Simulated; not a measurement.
Someone proposes this structure and relaxes it. [boroxine]+, multiplicity 4.

```xyz
9

B     -0.6504     1.1798     0.2267
O     -1.3480     0.0683     0.2155
B     -0.7424    -1.1391     0.0032
O      0.6042    -1.1849    -0.2442
B      1.3588    -0.0404    -0.2405
O      0.7478     1.1380     0.0565
H     -1.1444     2.2227     0.4724
H     -1.3155    -2.1672    -0.0440
H      2.4899    -0.0773    -0.4455
```
Charge +1, spin multiplicity 4.

The numbers are results of PBE0/def2-TZVP, unrestricted, not measurements.

After 48 energy evaluations the energy has fallen by 56.5 kcal/mol and it ends as separated B3H2O3 + H (closest contact O6···H8 3.5 Å, total charge +1). Against the intended bonding: No longer counted as bonds: B3–H8 (1.18 → 3.68 Å). The end point (Cs): not converged to a minimum (a soft mode at 36i cm⁻¹ is left).

Final geometry:
```xyz
9

B     -0.6913     1.0728     0.1787
O     -0.9380     0.1360     1.1538
B     -0.2492    -0.9937     1.5357
O      0.8622    -0.9886     0.7224
B      1.2539    -0.1421    -0.2871
O      0.4502     0.9285    -0.5569
H     -1.4754     1.9668     0.0152
H     -1.4831    -1.6071    -1.8797
H      2.2706    -0.3728    -0.8820
```

At this level the state lies 114.5 kcal/mol above the end found at multiplicity 2. At the end point <S²> = 3.76. Which piece holds the charge and spin is not read from the run. Distances between the pieces and their soft modes are only loosely converged. Bonds are judged by distance (1.2 times the sum of covalent radii, 1.32 for bridging hydrogen, 1.5 where pieces are held stiffly; atoms across a flat four-ring of two O, N, S or halogen bridges, and doubly bridged s-block atoms, are not joined).
